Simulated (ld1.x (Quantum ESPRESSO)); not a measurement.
## Tl (Z = 81): ultrasoft pseudisation with LDA (PZ), fully relativistic reference atom.

ld1.x (Quantum ESPRESSO) 7.5 was run on this input:

```
&input
   title='Tl', zed=81., rel=2, dft='PZ', iswitch=3,
   config='[Xe] 4f14 5d10 6s1 6p0', rel_dist='average',
   nld=5, rlderiv=2.50, eminld=-4.0, emaxld=5.0, deld=0.02
 /
 &inputp
   pseudotype=3, tm=.true., lloc=-1, rcloc=1.25,
   nlcc=.false.,
   file_pseudopw='Tl.UPF', file_wfcaegen='ae.wfc', file_wfcncgen='nc.wfc', file_beta='beta', file_chi='chi', file_wfcusgen='us.wfc'
 /
6
6S  1  0   1.00   0.00  1.25  1.70  0.0
6S  1  0   0.00  -1.15  1.25  1.70  0.0
6P  2  1   0.00   0.00  1.95  2.30  0.0
6P  2  1   0.00  -0.25  1.95  2.30  0.0
5D  3  2  10.00   0.00  1.45  1.65  0.0
5D  3  2   0.00  -0.75  1.45  1.65  0.0
 &test
   configts(1)='5d10 6s1 6p0'
 /
```

Command:

```bash
ld1.x < Tl.in > Tl.out
```

The program printed (shortened: banner, matrices, multipoles, cross overlaps and the repeated all-electron block are left out):

```
[... start of the log left out ...]
      Wfc   5D  rcut= 1.463  Using Troullier-Martins method
      Wfc-us  5D rcutus= 1.658  Estimated cut-off energy=    52.70 Ry

       Warning: n=1, l=0 expected 0 nodes, found 1
       Setting wfc to zero for this iteration
       (This warning will only be printed once per wavefunction)

       Zero norm: self consistency problem; state:  3 (l=  0, j=0.5)

     ------------------- End of pseudopotential generation -------------------

     Computing logarithmic derivative in   2.48885
       Zero norm: self consistency problem; state:  3 (l=  0, j=0.5)
       Zero norm: self consistency problem; state:  3 (l=  0, j=0.5)
       Zero norm: self consistency problem; state:  3 (l=  0, j=0.5)
       Zero norm: self consistency problem; state:  3 (l=  0, j=0.5)
       Zero norm: self consistency problem; state:  3 (l=  0, j=0.5)
       Zero norm: self consistency problem; state:  3 (l=  0, j=0.5)
       Zero norm: self consistency problem; state:  3 (l=  0, j=0.5)
       Zero norm: self consistency problem; state:  3 (l=  0, j=0.5)
       Zero norm: self consistency problem; state:  3 (l=  0, j=0.5)
       Zero norm: self consistency problem; state:  3 (l=  0, j=0.5)
       Zero norm: self consistency problem; state:  3 (l=  0, j=0.5)
       Zero norm: self consistency problem; state:  3 (l=  0, j=0.5)
       Zero norm: self consistency problem; state:  3 (l=  0, j=0.5)
       Zero norm: self consistency problem; state:  3 (l=  0, j=0.5)
       Zero norm: self consistency problem; state:  3 (l=  0, j=0.5)
       Zero norm: self consistency problem; state:  3 (l=  0, j=0.5)
       Zero norm: self consistency problem; state:  3 (l=  0, j=0.5)

 %%%%%%%%%%%%%%%%%%%%%%%%%%%%%%%%%%%%%%%%%%%%%%%%%%%%%%%%%%%%%%%%%%%%%%%%%%%%%%
     Error in routine run_pseudo (1):
     Errors in PS-KS equation
 %%%%%%%%%%%%%%%%%%%%%%%%%%%%%%%%%%%%%%%%%%%%%%%%%%%%%%%%%%%%%%%%%%%%%%%%%%%%%%

     stopping ...
```

The run stopped because the pseudo-atom solver did not find the valence states with the expected number of nodes, which is the usual sign of a ghost state.

The run took about 0.93 s on one core of a shared server CPU.
